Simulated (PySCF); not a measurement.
# Computed properties of C2F3, SMILES FC(=[C]F)F

C2F3, SMILES F[C]=C(F)F (connectivity only; charge and spin as stated), charge +1, multiplicity 1. Geometry optimised at B3LYP-D3(BJ)/def2-SVP. The spin state was assumed, not searched. The isomer is the one that the SMILES or the coordinates give; other isomers of the formula were not compared. One conformer was computed; it need not be the lowest. All values are computed for the isolated molecule unless a solvent is named; none is compared with measurement here.

**Structure.** The optimised structure has Cs symmetry. All 9 harmonic modes at B3LYP-D3(BJ)/def2-SVP (PySCF) are real, so it is a minimum. With heavy atoms numbered as in [F:1][C:2]=[C:3]([F:4])[F:5], the shortest bond between them is F1–C2 at 1.228 Å and the longest C2–C3 at 1.423 Å.

**Vibrations.** The strongest infrared lines (harmonic, unscaled, degenerate partners summed) lie at 1403 cm⁻¹ (465 km/mol, C 64 %, F 36 %), 1520 cm⁻¹ (309 km/mol, C 69 %, F 31 %), 298 cm⁻¹ (35 km/mol, C 51 %, F 49 %). The softest mode is at 161 cm⁻¹ and the zero-point energy is 10.8 kcal/mol.

**Electronic structure.** HF/def2-TZVPD (PySCF) places the frontier levels at -19.25 and -6.35 eV, a gap of 12.90 eV and a mean polarisability of 23.2 bohr³.

**Excitations.** TDDFT-CAM-B3LYP/def2-SVPD (PySCF) has S1 at 1.98 eV (625 nm, f = 0.002, dark); the most intense of the 10 singlets computed lies at 5.37 eV (f = 0.17). T1 (TDA) is at 0.82 eV.

**NMR.** GIAO shifts at KT2/pcSseg-2 (PySCF) (non-relativistic, atoms alike by connectivity averaged): ¹³C from 188.7 to 529.7 ppm against TMS; ¹⁹F from -26.5 to 532.3 ppm against CFCl3.
